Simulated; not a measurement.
`FB(Cl)OC(F)(F)F` + CH₃OH → `COB(F)Cl` + `OC(F)(F)F` at 500 K and 1 bar (ligand exchange at a B–O bond).

Gas-phase electronic energies from the program, PBE0-D4/def2-TZVP geometries. CCSD(T)/CBS is the MP2 limit (def2-TZVPP, def2-QZVPP) plus CCSD(T) − MP2 in def2-TZVPP, frozen cores. This one scheme is used for every species. Each species was taken in one conformer, which may not be the lowest.

| species | CCSD(T)/CBS energy (Eh) | H − E (kJ/mol) | S (J/(mol·K)) |
| --- | --- | --- | --- |
| `FB(Cl)OC(F)(F)F` | -997.12510 | 121.0 | 432.8 |
| CH₃OH | -115.61712 | 157.0 | 265.4 |
| `COB(F)Cl` | -699.54205 | 171.8 | 384.8 |
| `OC(F)(F)F` | -413.21409 | 107.2 | 331.6 |

H − E and S are ideal-gas, rigid-rotor, harmonic terms from PBE0-D4/def2-TZVP, for one conformer and one mirror image of each species. 1 Eh = 2625.50 kJ/mol, R = 8.31446 J/(mol·K).

Task: By hand: ΔE, ΔH, ΔS and ΔG.

Result: ΔE = (-699.54205) + (-413.21409) − (-997.12510) − (-115.61712) = -0.01392 Eh = -36.5 kJ/mol. Δ(H − E) = 171.8 + 107.2 − 121.0 − 157.0 = 1.0, so ΔH = -35.5 kJ/mol. ΔS = 384.8 + 331.6 − 432.8 − 265.4 = 18.2 J/(mol·K). ΔG = -35.5 − 500 × (18.2)/1000 = -44.6 kJ/mol.

Task: By hand: the equilibrium constant, and the temperature at which ΔG would vanish if ΔH and ΔS stayed fixed.

Result: log₁₀ K = −ΔG/(RT ln 10) = 4.7. ΔH and −TΔS have one sign here, so there is no such temperature.

ΔH outweighs TΔS. A doubt of 5 kJ/mol in ΔE shifts log₁₀ K by 0.5 here. Other conformers and mirror images would add mixing entropy, several J/(mol·K) or more a flexible species. Modes under 60 cm⁻¹, often nearly free rotors, make the harmonic entropy too high. These are equilibria of isolated gas molecules and say nothing of rates. Largest T1 diagnostic: 0.012 (customary marks: 0.02 for closed shells, 0.045 for open ones).

Wall times of runs on species here (6 to 8 atoms): PBE0-D4/def2-TZVPP single point (4 runs), 1.2 to 4.9 s each on 2 threads; PBE0-D4/def2-TZVP relaxation (4 runs), 6 to 29 s each on 2 threads, plus one NVIDIA H100 GPU for one of the runs; CCSD(T)/def2-TZVPP single point (4 runs), 3.9 to 82 s each on 2 threads, plus one NVIDIA H100 GPU for one of the runs; CCSD(T)/def2-QZVPP single point, 87 s on 2 threads. The processor was AMD EPYC 7R13 (where recorded). Some hosts and some GPUs were shared with other jobs. The program was a development build.
